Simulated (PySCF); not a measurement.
# Cost of response and excited-state runs on `CC[P@H+]1CC=C(F)C1`, [C$_{6}$H$_{11}$FP]+, charge +1

Geometry:
| atom | x (Å) | y (Å) | z (Å) |
| --- | --- | --- | --- |
| C1 | 2.616 | 0.617 | 0.167 |
| C2 | 1.537 | -0.364 | 0.624 |
| P3 | 0.138 | -0.365 | -0.529 |
| C4 | -1.214 | -1.516 | -0.088 |
| C5 | -2.365 | -0.600 | 0.229 |
| C6 | -2.166 | 0.692 | 0.027 |
| F7 | -3.070 | 1.634 | 0.252 |
| C8 | -0.829 | 1.176 | -0.493 |
| H9 | 2.235 | 1.635 | 0.109 |
| H10 | 3.009 | 0.338 | -0.809 |
| H11 | 3.439 | 0.608 | 0.876 |
| H12 | 1.148 | -0.098 | 1.614 |
| H13 | 1.936 | -1.381 | 0.679 |
| H14 | 0.601 | -0.595 | -1.808 |
| H15 | -1.456 | -2.189 | -0.916 |
| H16 | -0.941 | -2.136 | 0.772 |
| H17 | -3.293 | -1.007 | 0.592 |
| H18 | -0.938 | 1.634 | -1.481 |
| H19 | -0.397 | 1.927 | 0.177 |

Total charge +1.

PySCF with density fitting, on 1 thread of an Arm Neoverse V2, shared host. Command: `OMP_NUM_THREADS=1 python excited_run.py task.json out`

How long does each of these runs take, and how much memory?
- excited states, B3LYP/def2-SVPD; Tamm-Dancoff; spin-orbit couplings; 5 states; 4 triplets; quadratic response for 4 states
- excited states, CAM-B3LYP/def2-SVPD; two-photon moments; 6 states; quadratic response for 5 states; 0 triplets


| run | level | basis functions | wall time | peak memory (GiB) |
| --- | --- | --- | --- | --- |
| excited states | B3LYP/def2-SVPD | 255 | 40 s | 0.99 |
| excited states | CAM-B3LYP/def2-SVPD | 255 | 61 s | 1.2 |

Times from a shared host are rough.
